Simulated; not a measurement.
The numbers below are computed, except where a source is named.
Exchange energies: the exact (Fock) value of the Kohn-Sham orbitals and density-functional approximations, as 100 (|E| - |E exact|)/|E exact|, negative where the magnitude is too small. Species: Ne6+ [He] 2s2; Ra2+ [Rn]; Mt4+ [Rn] 5f14 6d5. Code: a radial shooting solver on a logarithmic mesh with Libxc functionals. Model: non-relativistic Kohn-Sham, PBE, spin-polarised, spherical densities, point nucleus. Every spin shell is full or empty, so the densities are truly spherical. Functionals are evaluated on that one density, not self-consistently.

functional           Ne6+      Ra2+      Mt4+
exact (hartree)  -7.58528  -401.108  -568.731
LDA                -12.61     -3.69     -3.33
PBEsol              -5.18     -1.78     -1.61
revPBE              +0.26     -0.31     -0.29
PW91                -0.60     0.00     0.00
OPTX                -0.01     +1.95     +2.23
WC                  -2.95     -0.64     -0.57
B86b                -0.06     -0.05     -0.06
APBE                +0.64     +0.18     +0.15
TPSS                +0.54     -0.49     -0.52
SCAN                -0.39     +0.01     -0.05
Tao-Mo              +0.69     -0.87     -0.85
TASK                -3.11     -1.78     -1.61
MVS                 -0.68     +0.03     +0.02

Run times: 3 timed runs behind this needed 0.07 to 0.31 s of wall time each, on one thread (processor not recorded).
